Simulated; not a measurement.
Isoelectronic series with 16 electrons, all held in the configuration [Ne] 3s2 3p4, which need not be the ground one along the series. All-electron calculation, non-relativistic Kohn-Sham, LDA (Slater exchange, Perdew-Wang correlation), spin-unpolarised, spherical densities, point nucleus. Program: a radial shooting solver on a logarithmic mesh with Libxc functionals. Total energies (hartree) and mean radii <r> (bohr):

ion     E (hartree)      3p      3s       2p
Mt93+   -26090.9179  0.1242  0.1325  0.04799
Rg95+   -27086.8417  0.1218  0.1300  0.04708
Mc99+   -29134.6893  0.1172  0.1252  0.04537
Ts101+  -30186.6131  0.1151  0.1229  0.04457

Timing: 4 timed runs behind this took 0.06 to 0.07 s of wall time each, on one thread (processor not recorded).
